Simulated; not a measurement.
Two members of one family (Series InH2X), computed with an electronic-structure code in the gas phase; def2 core potentials for In, no spin–orbit coupling. Binding counts from free atoms in the multiplicity of their measured ground term, without zero-point energy. A dash marks a value that wasn't run or was left out as unsound. The structures are stationary points that may keep the symmetry of their start. Remarks come from the PBE and PBE0 runs and from stability tests at other levels; not every state was tested. HOMO above LUMO (over both spins in singlets and doublets, within one spin in higher multiplets; at PBE or PBE0), or a gap under 0.15 eV within one spin, warns that the state may not be the lowest or that an electron is smeared out.

First: InH2(nPr) (singlet, charge 0, PBE0-D4/def2-SVP geometry).

```xyz
13

In    0.6059   -1.2857    2.1051
H     1.7790   -0.6447    3.2199
H    -0.5410   -2.4634    2.6795
C     0.5320   -0.5934    0.0388
C    -0.4541    0.5564   -0.1749
C    -0.5088    1.0341   -1.6197
H     0.2572   -1.4503   -0.5993
H     1.5476   -0.2848   -0.2597
H    -0.1894    1.4116    0.4733
H    -1.4689    0.2505    0.1385
H    -0.8151    0.2193   -2.2950
H    -1.2235    1.8625   -1.7484
H     0.4791    1.3877   -1.9581
```

```tsv
level	HOMO (eV)	LUMO (eV)	gap (eV)	vertical IE (eV)	vertical triplet (eV)	binding per atom (eV)
PBE-D4/def2-SVP	-5.94	-2.28	3.67	–	–	3.58
PBE-D4/def2-TZVP	-5.98	-2.32	3.66	8.81	3.74	3.56
r2SCAN-D4/def2-TZVP	-6.18	-2.02	4.16	8.81	3.69	3.53
PBE0-D4/def2-SVP	-7.08	-1.54	5.53	–	–	3.56
ωB97M-V/def2-TZVP	-9.23	-0.17	9.06	–	–	3.54
```

Remarks: gap within one spin near zero at PBE or PBE0 (triplet).

Second: InH2(iPr) (singlet, charge 0, PBE0-D4/def2-SVP geometry).

```
atom    x (Å)    y (Å)    z (Å)
 In1  -0.7439  -0.9815   1.6032
  H2  -0.6582  -2.6157   2.1960
  H3  -1.7179   0.1817   2.4641
  C4   0.3079  -0.3022  -0.2026
  C5   1.1809   0.9088   0.1031
  C6  -0.6955  -0.0073  -1.3133
  H7   0.9525  -1.1390  -0.5202
  H8   1.9601   0.6934   0.8526
  H9   0.5886   1.7600   0.4801
 H10   1.7018   1.2632  -0.8064
 H11  -0.1824   0.3419  -2.2291
 H12  -1.2882  -0.8920  -1.5987
 H13  -1.4057   0.7886  -1.0287
```

**Question.** What does the change do? Estimate second minus first.

**Answer.** 
```json
{"level": "PBE-D4/def2-SVP", "Δ HOMO (eV)": "0.32", "Δ LUMO (eV)": "0.02", "Δ gap (eV)": "-0.30", "Δ vertical IE (eV)": "–", "Δ vertical triplet (eV)": "–", "Δ binding per atom (eV)": "0.00"}
{"level": "PBE-D4/def2-TZVP", "Δ HOMO (eV)": "0.30", "Δ LUMO (eV)": "0.01", "Δ gap (eV)": "-0.29", "Δ vertical IE (eV)": "-0.33", "Δ vertical triplet (eV)": "-0.27", "Δ binding per atom (eV)": "0.00"}
{"level": "r2SCAN-D4/def2-TZVP", "Δ HOMO (eV)": "0.33", "Δ LUMO (eV)": "0.01", "Δ gap (eV)": "-0.32", "Δ vertical IE (eV)": "-0.35", "Δ vertical triplet (eV)": "-0.29", "Δ binding per atom (eV)": "-0.01"}
{"level": "PBE0-D4/def2-SVP", "Δ HOMO (eV)": "0.35", "Δ LUMO (eV)": "0.02", "Δ gap (eV)": "-0.33", "Δ vertical IE (eV)": "–", "Δ vertical triplet (eV)": "–", "Δ binding per atom (eV)": "0.00"}
{"level": "ωB97M-V/def2-TZVP", "Δ HOMO (eV)": "0.36", "Δ LUMO (eV)": "0.02", "Δ gap (eV)": "-0.35", "Δ vertical IE (eV)": "–", "Δ vertical triplet (eV)": "–", "Δ binding per atom (eV)": "-0.01"}
```

Wall times with 13 atoms in the input: PBE-D4/def2-SVP single point (2 runs), 1.1 s each; PBE0-D4/def2-SVP single point (2 runs), 1.1 to 1.2 s each; PBE-D4/def2-TZVP single point (6 runs), 1.6 to 3.5 s each; PBE0-D4/def2-TZVP single point (2 runs), 3.2 to 3.5 s each; r2SCAN-D4/def2-TZVP single point (5 runs), 3.1 to 8 s each; wB97M-V/def2-TZVP single point (2 runs), 7.5 s each; PBE0-D4/def2-SVP relaxation (2 runs), 8 to 9.5 s each. They ran on 4 threads of Arm Neoverse V2. Launch command: `dft run in.yaml --threads 4 --pin off --events-out ev --progress --plain --max-ram 3916MiB`. This isn't a like-for-like benchmark. The hosts were shared, so the times are rough. The program was a development build.
